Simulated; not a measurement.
Reactions of `[GeH3][O][GeH3]`.

Calculated with an electronic-structure code (gas phase, PBE0-D4/def2-TZVP geometries, no zero-point term in ΔE). CCSD(T)/CBS adds triple-zeta CCSD(T) − MP2 to the extrapolated MP2 energy (def2 sets, frozen cores). This one scheme is used for every species. Double bonds are as drawn, so ΔE can hold a change between cis and trans. For Ge outer-core shells are correlated without core-valence functions, which leaves a few kJ/mol of doubt a bond. Scalar relativity is left out up to krypton. Each species was taken in one conformer, which may not be the lowest.

**Question.** Order these by ΔE at CCSD(T)/CBS, lowest first. (An estimate is asked.)
A. `[GeH3][O][GeH3]` + `C/C=C(\N)F` → `[F][GeH2][O][GeH3]` + `C/C=C/N`
B. `[GeH3][O][GeH3]` + `CCO[SiH2]Cl` → `Cl[SiH2][O][GeH3]` + `CC[O][GeH3]`
C. `[GeH3][O][GeH3]` + `C[SiH2]C(O)F` → `C[SiH2][GeH3]` + `OC(F)[O][GeH3]`
D. `[GeH3][O][GeH3]` + `C=NC(=C)C` → `C=N[C](=C)[GeH3]` + `C[O][GeH3]`
E. `[GeH3][O][GeH3]` + `BO` → `B[O][GeH3]` + `[OH][GeH3]`
F. `[GeH3][O][GeH3]` + `BS[SiH3]` → `[SiH3][S][GeH3]` + `B[O][GeH3]`

**Answer.** A (-140.8 kJ/mol), F (-72.9 kJ/mol), B (-7.4 kJ/mol), C (+1.7 kJ/mol), E (+9.7 kJ/mol), D (+114.1 kJ/mol).

Largest T1 diagnostic: 0.014, for `BS[SiH3]`.

Wall-clock times of runs on species here (5 to 12 atoms): PBE0-D4/def2-TZVP relaxation (18 runs), 2.2 s to 5.7 min each; PBE0-D4/def2-TZVP vibrational analysis (13 runs), 11 s to 7.6 min each. They ran on 2 to 4 threads of various Arm Neoverse and Intel Xeon processors (where recorded). Some hosts were shared with other jobs. The program was a development build.
